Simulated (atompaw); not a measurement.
Pseudopotential generation for As (Z = 33): PAW (atompaw), PBEsol, scalar-relativistic.

```json
{
 "Element": "As",
 "Generator": "atompaw 4.2.0.5",
 "Type": "PAW",
 "Functional": "PBEsol",
 "Relativity": "scalar-relativistic",
 "Frozen core": "[Ar]",
 "Valence charge": "15",
 "Reference configuration": "3d10 4s2 4p3",
 "Partial waves": "4s (bound): rc 2.10 bohr; 4s channel at 3.85 Ry: rc 2.10 bohr; 4p (bound): rc 2.10 bohr; 4p channel at 2.45 Ry: rc 2.10 bohr; 3d (bound): rc 1.30 bohr; 3d channel at -2.35 Ry: rc 1.30 bohr",
 "Local potential": "bessel scheme, radius 1.45 bohr",
 "Core correction": "smooth core density matched at 2.00 bohr",
 "Augmentation charge": "sinc compensation charge, radius 1.95 bohr; PAW radius 2.10 bohr; waves and projectors: custom polynom2 7 10 vanderbiltortho"
}
```

All-electron outer shells of the reference configuration (PBEsol, scalar-relativistic, ld1.x):

```json
{"shell": "3s", "level (eV)": "-189.91", "outermost node (bohr)": "0.25", "outermost maximum (bohr)": "0.52"}
{"shell": "3p", "level (eV)": "-133.47", "outermost node (bohr)": "0.22", "outermost maximum (bohr)": "0.52"}
{"shell": "3d", "level (eV)": "-40.64", "outermost node (bohr)": "–", "outermost maximum (bohr)": "0.47"}
{"shell": "4s", "level (eV)": "-14.50", "outermost node (bohr)": "0.73", "outermost maximum (bohr)": "1.61"}
{"shell": "4p", "level (eV)": "-5.20", "outermost node (bohr)": "0.78", "outermost maximum (bohr)": "1.97"}
```

Question: Does the generator finish with these settings?

Answer: Yes, a potential is produced.

Question: Estimate the cutoffs (Ry, on a coarse ladder) from which the occupation-weighted sum of valence levels, in a spherical-Bessel basis at the reference potential, stays within 10 and 1 mRy of its value at 400 Ry.

Answer: over 300 Ry and over 300 Ry.

Question: Does the potential have ghost states?

Answer: No extra level below or beside the all-electron valence levels (s, p, d, f tested).

Question: Is the overlap operator S = 1 + Σ q|β⟩⟨β| positive definite (Bessel basis up to 400 Ry)?

Answer: Yes: its lowest eigenvalue is 0.09 (s channel).

Question: Which valence shell sets the plane-wave cutoff?

Answer: 3d: its level needs over 300 Ry to come within 1 mRy, against 10 Ry for 4p.

Run time: the atompaw run behind this needed 7.7 s (wall time) on one thread (processor not recorded).
